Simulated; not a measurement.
Po2+, 82 electrons, occupied as [Hg] 6p2.

All-electron calculation, scalar-relativistic Kohn-Sham, exchange-only r2SCAN, spin-polarised, spherical densities, finite nucleus; open shells are filled with parallel spins first (spin-orbit coupling, left out, can overturn this in heavy ions); meta-GGA in the generalised Kohn-Sham scheme; Fermi nuclear charge, rms radius 5.5628 fm. Program: a radial shooting solver on a logarithmic mesh with Libxc functionals.

Energy parts (eV):
part                   energy
total              -603603.63
kinetic             686764.66
electron-nucleus  -1508965.90
Hartree             229418.81
exchange            -10821.21

Orbitals (lengths in bohr, moments of r in powers of bohr; r(90%) holds 90 % of the orbital's charge):
orbital  occ.  eigenvalue (eV)      <r>  r(90%)      <r^2>   <1/r>
1s up       1        -93342.32  0.01554  0.0285  0.0003357   105.2
1s down     1        -93342.25  0.01554  0.0285  0.0003357   105.2
2s down     1        -16893.80  0.06538   0.102   0.005074   24.75
2s up       1        -16893.80  0.06538   0.102   0.005074   24.75
2p up       3        -14414.46  0.05968  0.0975   0.004360   21.54
2p down     3        -14414.43  0.05968  0.0975   0.004360   21.54
3s up       1        -4126.232   0.1686   0.247    0.03253   9.178
3s down     1        -4126.215   0.1686   0.247    0.03253   9.178
3p up       3        -3417.277   0.1710   0.256    0.03392   8.250
3p down     3        -3417.252   0.1710   0.256    0.03392   8.250
3d up       5        -2713.597   0.1552   0.240    0.02817   7.716
3d down     5        -2713.574   0.1552   0.240    0.02817   7.716
4s up       1        -981.0058   0.3700   0.529     0.1544   3.956
4s down     1        -980.9563   0.3700   0.529     0.1544   3.956
4p up       3        -747.6391   0.3949   0.571     0.1771   3.549
4p down     3        -747.5881   0.3949   0.571     0.1771   3.549
4d up       5        -482.5162   0.4141   0.615     0.1977   3.193
4d down     5        -482.4573   0.4141   0.615     0.1977   3.194
5s up       1        -192.5276   0.8130    1.15     0.7397   1.681
5s down     1        -192.3690   0.8134    1.16     0.7405   1.680
4f up       7        -192.0171   0.4292   0.676     0.2192   2.813
4f down     7        -191.9485   0.4291   0.676     0.2192   2.813
5p up       3        -126.2603   0.9228    1.33     0.9586   1.448
5p down     3        -126.1570   0.9226    1.32     0.9578   1.448
5d up       5         -51.3329    1.173    1.76      1.588   1.119
5d down     5         -51.0154    1.161    1.73      1.548   1.128
6s up       1         -34.3019    2.016    2.90      4.554  0.6372
6s down     1         -31.7735    1.962    2.82      4.319  0.6599
6p up       2         -21.4103    2.485    3.59      6.926  0.5065
6p down     0         -18.1486    2.445    3.55      6.731  0.5190
7s up       0          -9.1571    4.715    6.80      25.04  0.2766
6d up       0          -8.4275    3.862    5.82      17.13  0.3306

The highest occupied level is 6p up at -21.410 eV. Summed over all electrons, <r^2> = 52.64 bohr^2, which gives a Langevin (diamagnetic) susceptibility term of -41.7 x 10^-6 cm^3/mol. For comparison, the ionisation energy in NIST's Atomic Spectra Database is 27 eV (semi-empirical). In exact Kohn-Sham theory the highest level is minus the ionisation energy, but local and semilocal functionals leave it too shallow, through self-interaction and a potential that decays too fast; potentials with the right tail come closer. The spin density at the nucleus is -38.03 e/bohr^3 (1s -1.45, 2s 0.67, 3s 0.83, 4s 0.65, 5s 3.73, 6s -42.45). Spin moment in Bohr magnetons: 2. The density falls to 0.001 e/bohr^3 at r = 4.03 bohr. The electron density at the nucleus is 3.486e+06 e/bohr^3 (large components only).

The run behind this took 0.42 s of wall time on one thread (processor not recorded).
